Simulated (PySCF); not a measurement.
A species of formula C6H11FSSi has this rotational fingerprint, computed with PBE0/pcSseg-1 in PySCF (dipole) on a GFN2-xTB geometry, gas phase:

| Property | Result |
| --- | --- |
| Rotational constants | A = 1648, B = 853.5, C = 656.7 MHz |
| Dipole components | \|μa\| = 0.11 D, \|μb\| = 3.17 D, \|μc\| = 0.77 D |
| Inertial defect | -129.25 u·Å² |
| κ | -0.60 |

Question: Which structure is it? (One computed conformer of each.)
A. `[CH2:1]=[CH:2][CH2:3]/[CH:4]=[C:5](/[SiH2:6][F:7])[S:8][CH3:9]` with C1–C2–C3–C4 126°, C2–C3–C4–C5 135°, C4–C5–Si6–F7 -2°, C4–C5–S8–C9 -157°
B. `[CH2:1]=[C:2]([CH3:3])/[CH:4]=[C:5](\[SiH2:6][F:7])[S:8][CH3:9]` with C1–C2–C4–C5 180°, C4–C5–Si6–F7 60°, C4–C5–S8–C9 -4°
C. `[CH3:1][CH2:2][C@@H:3]1[CH2:4][Si@@H:5]([F:6])[CH2:7][C:8]1=[S:9]` with C1–C2–C3–C4 179°, C2–C3–C4–Si5 -85°, C3–C4–Si5–F6 -131°, C4–Si5–C7–C8 -6°, Si5–C7–C8–S9 -147°
D. `[CH3:1][C@@H:2]1[C@@H:3]([F:4])[C@:5]12[CH2:6][CH2:7][SiH2:8][S:9]2` with C1–C2–C3–F4 137°, C2–C3–C5–C6 114°, C3–C5–C6–C7 89°, C5–C6–C7–Si8 44°
E. `[CH:1]#[C:2][Si@H:3]([F:4])[C:5]([CH3:6])([CH3:7])[CH2:8][SH:9]` with C2–Si3–C5–C6 -177°, Si3–C5–C8–S9 180°, C5–C8–S9–H 73°

Answer: C. It is CC[C@@H]1C[Si@@H](F)CC1=S, an asymmetric top, point group C1. The candidates at the same level (rigid rotor, commonest isotopes):

| SMILES | A (MHz) | B (MHz) | C (MHz) | μa (D) | μb (D) | μc (D) | Δ (u·Å²) | point group | rotor |
| --- | --- | --- | --- | --- | --- | --- | --- | --- | --- |
| C=C(C)/C=C(\[SiH2]F)SC | 1202 | 944.4 | 558.8 | 0.66 | 2.08 | 0.78 | -51.16 | C1 | asymmetric top |
| C#C[Si@H](F)C(C)(C)CS | 1683 | 728.6 | 588.2 | 0.06 | 0.62 | 0.99 | -134.61 | C1 | asymmetric top |
| CC[C@@H]1C[Si@@H](F)CC1=S | 1648 | 853.5 | 656.7 | 0.11 | 3.17 | 0.77 | -129.25 | C1 | asymmetric top |
| C=CC/C=C(/[SiH2]F)SC | 1370 | 674.7 | 473.2 | 1.03 | 1.35 | 0.71 | -49.79 | C1 | asymmetric top |
| C[C@@H]1[C@@H](F)[C@]12CC[SiH2]S2 | 1840 | 887.4 | 782.0 | 0.15 | 3.09 | 1.01 | -197.90 | C1 | asymmetric top |

`C=CC/C=C(/[SiH2]F)SC` has C 28 % too low; `C=C(C)/C=C(\[SiH2]F)SC` has A 27 % too low; `C#C[Si@H](F)C(C)(C)CS` has B 15 % too low; `C[C@@H]1[C@@H](F)[C@]12CC[SiH2]S2` has C 19 % too high. No structure here is proved a minimum.

Run times: 5 timed runs behind this (PBE0/pcSseg-1 NMR shielding; inputs of 20 atoms) took 50 s to 1.8 min of wall time each (median 99 s), on one thread of Arm Neoverse N1 or Arm Neoverse V1. The hosts were shared with other jobs.
